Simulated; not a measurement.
Values are calculated unless marked as measured or tabulated.
The radon ion Rn4+, configuration [Xe] 4f14 5d10 6s1 6p(1/2: 2, 3/2: 1) (not the ground configuration). Level of theory: Dirac Kohn-Sham, BLYP, spin-unpolarised, spherical densities, finite nucleus; Fermi nuclear charge, rms radius 5.6915 fm (a radial shooting solver on a logarithmic mesh with Libxc functionals).

X-ray form factor f0, the Fourier transform of the density (f0(0) = 82):

| sin(theta)/lambda (1/angstrom) | f0 (electrons) |
|---|---|
| 0.05 | 81.226 |
| 0.1 | 79.061 |
| 0.15 | 75.902 |
| 0.2 | 72.211 |
| 0.25 | 68.366 |
| 0.3 | 64.603 |
| 0.4 | 57.698 |
| 0.5 | 51.716 |
| 0.6 | 46.598 |
| 0.8 | 38.514 |
| 1 | 32.386 |
| 1.25 | 26.334 |
| 1.5 | 21.703 |
| 2 | 16.162 |

Time and hardware: the run behind this took 0.13 s on one thread (processor not recorded).
